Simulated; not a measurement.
Values are calculated unless marked as measured or tabulated.
Kinetic energies: the exact non-interacting value of the Kohn-Sham orbitals and orbital-free approximations, as 100 (|E| - |E exact|)/|E exact|, negative where the magnitude is too small. Species: Zn [Ar] 3d10 4s2; Ac2+ [Rn] 7s1; Ra+ [Rn] 7s1. Level of theory: non-relativistic Kohn-Sham, exchange-only PBE, spin-polarised, spherical densities, point nucleus (a radial shooting solver on a logarithmic mesh with Libxc functionals). Every spin shell is full or empty, so the densities are truly spherical. Functionals are evaluated on that one density, not self-consistently.

functional,Zn,Ac2+,Ra+
exact (hartree),1777.78,23720.0,23092.6
Thomas-Fermi,-6.36,-4.45,-4.46
von Weizsacker,-50.65,-65.85,-65.72
TF + vW,+42.99,+29.71,+29.82
TF + vW/9,-0.87,-0.65,-0.65
TF + vW/5,+3.51,+2.39,+2.40
APBEK,-0.02,+0.06,+0.06
Perdew 92,-0.86,-0.64,-0.64
Thakkar,-0.55,-0.79,-0.79
LKT,+23.33,+15.30,+15.36
DePristo-Kress,-0.19,-0.19,-0.19

Run times: 3 timed runs behind this needed 0.17 to 0.29 s of wall time each, on one thread (processor not recorded).
